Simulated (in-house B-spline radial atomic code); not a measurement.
Configurations of Pa VIII (Pa7+), with energies counted from [Xe] 4f14 5d10 6s2 6p4. Computed with a radial B-spline atomic code at the basis-set limit: Dirac-Hartree-Fock, average of configuration, Fermi nucleus of rms radius 5.69952 fm. Energies include first-order Breit, QED and recoil terms.

Occupations are held fixed; configurations that lie above the ionisation limit could autoionise.

| configuration | E - E(ref) (eV) | highest orbital | its <r> (bohr) |
| --- | --- | --- | --- |
| [Xe] 4f14 5d10 6s2 6p3 9s1 | 76.176 | 9s1/2 | 6.325 |
| [Xe] 4f14 5d10 6s2 6p3 10d1 | 87.39 | 10d5/2 | 10.75 |
| [Xe] 4f14 5d10 6s1 6p4 10d1 | 116.11 | 10d5/2 | 10.73 |
| [Xe] 4f14 5d10 6s1 6p4 9g1 | 119.65 | 9g7/2 | 13.07 |
| [Xe] 4f14 5d9 6s2 6p4 9g1 | 177.27 | 9g7/2 | 12.99 |
| [Xe] 4f13 5d10 5g1 6s2 6p4 | 422.43 | 5g7/2 | 3.025 |
| [Xe] 4f13 5d10 6s2 6p4 7g1 | 440.13 | 7g7/2 | 7.207 |

(1) Order these further configurations by energy, lowest first.
A. [Xe] 4f14 5d10 6s1 6p4 7f1
B. [Xe] 4f14 5d10 5g1 6s1 6p4
C. [Kr] 4d9 4f14 5s2 5p6 5d10 6s2 6p4 7s1
D. [Xe] 4f13 5d10 6s2 6p4 9d1
E. [Xe] 4f14 5d9 6s2 6p5

(2) How far above the reference does [Kr] 4d9 4f14 5s2 5p6 5d10 6s2 6p4 6f1 lie?

(3) How far above the reference does [Xe] 4f14 5d10 6s1 6p4 9f1 lie?

(4) How far above the reference does [Xe] 4f14 5d10 6s1 6p4 6g1 lie?

Answers

(1) E (84.057 eV), B (94.446 eV), A (101.66 eV), D (439.2 eV), C (761.17 eV).

(2) 779.56 eV; its least bound orbital is 6f7/2 with <r> = 2.924 bohr.

(3) 115.38 eV; its least bound orbital is 9f7/2 with <r> = 9.788 bohr.

(4) 105.34 eV; its least bound orbital is 6g7/2 with <r> = 4.961 bohr.

Timing: 16 timed runs behind this took 1.5 to 2 s of wall time each (median 1.6 s), on one thread (processor not recorded).
